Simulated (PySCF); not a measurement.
Someone meant to run CASSCF(6,8)/STO-3G in PySCF on C₂H₉AsIn (SMILES [CH3][In+]([CH3])<-[AsH3]), charge +1, singlet, at a GFN2-xTB geometry (such geometries of metal compounds can be far from the true shape) (all electrons, no relativity).

PySCF was given this input:
```python
from pyscf import gto, scf, mcscf
import numpy

mol = gto.M(
    atom='''
In    0.014915    1.007672    0.390623
C     1.766111    1.725208   -0.861948
H     2.599771    1.053684   -0.657083
H     2.000573    2.749259   -0.573400
H     1.458470    1.667682   -1.905866
C    -1.725915    0.720018    1.818104
H    -2.593958    0.454547    1.214943
H    -1.887783    1.652463    2.357860
H    -1.452153   -0.088630    2.495598
As   -0.029950   -1.921710   -0.749450
H     0.546202   -3.073738   -0.001796
H     0.615647   -2.361216   -2.016988
H    -1.270460   -2.684903   -1.058848
''',
    basis='sto-3g',
    charge=1,
    spin=0,
    verbose=4,
)

mf = scf.RHF(mol)
mf.kernel()
mc = mcscf.CASSCF(mf, 65, 6)
mc.fix_spin_(ss=0.0)
mc.kernel()
occ = numpy.linalg.eigvalsh(mc.fcisolver.make_rdm1(mc.ci, mc.ncas, mc.nelecas))[::-1]
ss = mc.fcisolver.spin_square(mc.ci, mc.ncas, mc.nelecas)[0]
print('natural occupations', occ.round(4), ' <S^2>', round(ss, 4))
```

Output, abridged:

```
basis = sto-3g
ecp = {}

******** <class 'pyscf.scf.hf.RHF'> ********
method = RHF
initial guess = minao
damping factor = 0
level_shift factor = 0
DIIS = <class 'pyscf.scf.diis.CDIIS'>
diis_start_cycle = 1
diis_space = 8
diis_damp = 0
SCF conv_tol = 1e-09
SCF conv_tol_grad = None
SCF max_cycles = 50
direct_scf = True
direct_scf_tol = 1e-13
Set gradient conv threshold to 3.16228e-05
Initial guess from minao.
init E= -7953.24545106691
  HOMO = -0.593955599071656  LUMO = -0.336182325729596  gap/eV = 7.01437
cycle= 1 E= -7971.94699722967  delta_E= -18.7  |g|= 0.545  |ddm|= 3.79
  HOMO = -0.409720034127196  LUMO = 0.0778065949554075  gap/eV = 13.26628
cycle= 2 E= -7972.09250963231  delta_E= -0.146  |g|= 0.102  |ddm|= 1.14
  HOMO = -0.468034089720249  LUMO = 0.0143168692933915  gap/eV = 13.12544
cycle= 3 E= -7972.09696802799  delta_E= -0.00446  |g|= 0.0226  |ddm|= 0.188
  HOMO = -0.48295841864422  LUMO = 0.00840104483215076  gap/eV = 13.37057
cycle= 4 E= -7972.09735016104  delta_E= -0.000382  |g|= 0.00739  |ddm|= 0.063
  HOMO = -0.482385102684158  LUMO = 0.00747259596880545  gap/eV = 13.32971
cycle= 5 E= -7972.09737982532  delta_E= -2.97e-05  |g|= 0.000955  |ddm|= 0.0178
  HOMO = -0.482298853975693  LUMO = 0.0076433916550076  gap/eV = 13.33201
cycle= 6 E= -7972.09738080649  delta_E= -9.81e-07  |g|= 0.00025  |ddm|= 0.00339
  HOMO = -0.482297167658256  LUMO = 0.007626831501228  gap/eV = 13.33151
cycle= 7 E= -7972.09738086843  delta_E= -6.19e-08  |g|= 2.48e-05  |ddm|= 0.001
  HOMO = -0.482296549662448  LUMO = 0.00762366465956488  gap/eV = 13.33141
cycle= 8 E= -7972.09738086901  delta_E= -5.82e-10  |g|= 4.76e-06  |ddm|= 8.35e-05
  HOMO = -0.482296334377074  LUMO = 0.00762373387148363  gap/eV = 13.33140
Extra cycle  E= -7972.09738086903  delta_E= -2.18e-11  |g|= 2.03e-06  |ddm|= 1.11e-05
converged SCF energy = -7972.09738086903
Traceback (most recent call last):
  File "input.py", line 30, in <module>
  File "site-packages/pyscf/mcscf/mc1step.py", line 870, in kernel
  File "site-packages/pyscf/mcscf/casci.py", line 878, in check_sanity
AssertionError
```

**Question.** Diagnose this run.

**Answer.** The active space reaches past the basis. The run stops with an error: `AssertionError`. Mend: 8 orbitals.
```diff
 mf.kernel()
-mc = mcscf.CASSCF(mf, 65, 6)
+mc = mcscf.CASSCF(mf, 8, 6)
 mc.fix_spin_(ss=0.0)
```
The mended run converges to -7972.15255 Eh.
